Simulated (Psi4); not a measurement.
HB, quintet, geometry from GFN2-xTB of the parent state (a higher spin typed on purpose: for a closed-shell molecule this is an excited state).

Psi4 was given this input:
```
memory 2 GB

molecule {
0 5
B    -0.00000000   -0.00000000   -0.19417233
H     0.00000000    0.00000000    0.97086163
}

set {
  basis 3-21g
  reference uks
}

energy('m06-2x')
print_variables()
```

Question: What does this run give for the number of basis functions, nuclear repulsion energy?

Answer: 
```yaml
number_of_basis_functions: 11
nuclear_repulsion_energy: 2.2711 Eh
```

Both values are fixed by the basis set and the geometry, and don't depend on the electronic state on which the SCF converges.
